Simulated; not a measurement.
Consider the cleavage of the Si–Sn bond: `Cl[SiH2][SnH3]` + CH₃OH → `CO[SiH2]Cl` + `[SnH4]`.

Isolated molecules relaxed with PBE0-D4/def2-TZVP; ΔE leaves out vibrations. CBS: MP2 limit from def2 TZ/QZ plus the TZ coupled-cluster correction, frozen cores. This one scheme is used for every species. Functionals use def2-TZVPP. B3LYP here is the variant with VWN-RPA as its local correlation; programs differ in this. HSE06 is defined as in plane-wave codes. def2 core potentials past Kr. For Sn outer-core shells are correlated without core-valence functions, which leaves a few kJ/mol of doubt a bond. One conformer a species, not always the lowest.

`Cl[SiH2][SnH3]`:

```xyz
8

Cl   -0.815   -2.556    0.389
Si    0.318   -1.110   -0.554
Sn   -0.220    1.181    0.462
H     1.746   -1.470   -0.372
H    -0.007   -1.160   -2.001
H     0.130    1.176    2.130
H     0.718    2.394   -0.293
H    -1.870    1.546    0.239
```

CH₃OH:

Z-matrix (Å, degrees):
```
C
O 1 1.409
H 1 1.097 2 112.4
H 1 1.090 2 107.0 3 -118.5
H 1 1.097 2 112.4 3 123.0
H 2 0.959 1 108.5 3 -61.6
```

`CO[SiH2]Cl`:

```xyz
9

C     0.737   -0.837    0.816
O     0.757    0.289   -0.036
Si   -0.564    0.945   -0.721
Cl   -1.482   -0.393   -1.986
H     1.731   -0.949    1.251
H     0.491   -1.745    0.258
H     0.010   -0.713    1.627
H    -0.103    2.102   -1.510
H    -1.577    1.302    0.301
```

`[SnH4]`:

Cartesian coordinates in Å:
```
Sn 0.000 0.000 0.000
H -0.488 -0.928 -1.343
H -0.363 1.641 -0.282
H 1.678 -0.179 0.234
H -0.828 -0.534 1.390
```

```tsv
level	ΔE (kJ/mol)	difference from CCSD(T)/CBS
LDA (SPW92)	-76.4	3.6
PBE-D4	-66.8	13.2
BLYP-D4	-82.3	-2.3
r2SCAN-D4	-83.8	-3.8
B97M-V	-95.0	-15.0
PBE0-D4	-71.3	8.7
B3LYP-D4	-84.9	-4.9
r2SCANh-D4	-83.8	-3.8
r2SCAN0-D4	-83.9	-3.9
HSE06-D4	-70.8	9.2
BHLYP-D4	-90.4	-10.4
CAM-B3LYP-D4	-93.6	-13.6
ωB97X-V	-86.5	-6.5
ωB97M-V	-88.1	-8.1
B2PLYP	-88.7	-8.7
PBE-QIDH	-81.4	-1.4
PBE	-66.5	13.5
revPBE	-62.9	17.1
BLYP	-80.4	-0.4
r2SCAN	-83.6	-3.6
PBE0	-71.2	8.8
B3LYP	-84.5	-4.5
r2SCAN0	-83.8	-3.8
HSE06	-70.9	9.1
BHLYP	-93.4	-13.4
CAM-B3LYP	-93.9	-13.9
LC-ωPBE	-81.9	-1.9
HF/def2-SVP	-91.6	-11.6
MP2/def2-SVP	-88.5	-8.5
CCSD/def2-SVP	-83.6	-3.6
CCSD(T)/def2-SVP	-83.1	-3.1
HF/def2-TZVPP	-102.9	-22.9
MP2/def2-TZVPP	-89.4	-9.4
SCS-MP2/def2-TZVPP	-93.0	-13.0
CCSD/def2-TZVPP	-89.0	-9.0
CCSD(T)/def2-TZVPP	-87.6	-7.6
SCS-MP2/def2-QZVPP	-89.3	-9.3
HF/CBS(def2)	-104.2	-24.2
MP2/CBS(def2)	-81.7	-1.7
CCSD/CBS(def2)	-81.3	-1.3
CCSD(T)/CBS	-80.0	0
```

Largest T1 diagnostic among the species: 0.013.

From PBE to PBE0 (25 % exact exchange), in def2-TZVPP and without D4, ΔE moves by −4.8 kJ/mol. At CCSD(T), def2-SVP lies −3.1 kJ/mol from the extrapolated value and def2-TZVPP −7.6 kJ/mol.

CCSD(T)/CBS has its own doubt, a few kJ/mol and more with outer-core shells, so smaller differences from it don't rank the levels.

Wall-clock times of runs on species here (5 to 9 atoms): CCSD(T)/def2-SVP single point (4 runs), 0.55 to 3.6 s each; PBE-D4/def2-TZVPP single point (4 runs), 0.71 to 3.2 s each; HSE06-D4/def2-TZVPP single point, 3.1 s; r2SCAN0-D4/def2-TZVPP single point (4 runs), 1.1 to 7 s each; PBE0-D4/def2-TZVP relaxation (4 runs), 2.6 to 55 s each; PBE0-D4/def2-TZVP vibrational analysis (4 runs), 22 s to 2.3 min each. They ran on 2 threads of AMD EPYC 7R13 or Arm Neoverse V1 (where recorded). Some hosts were shared with other jobs. The program was a development build.
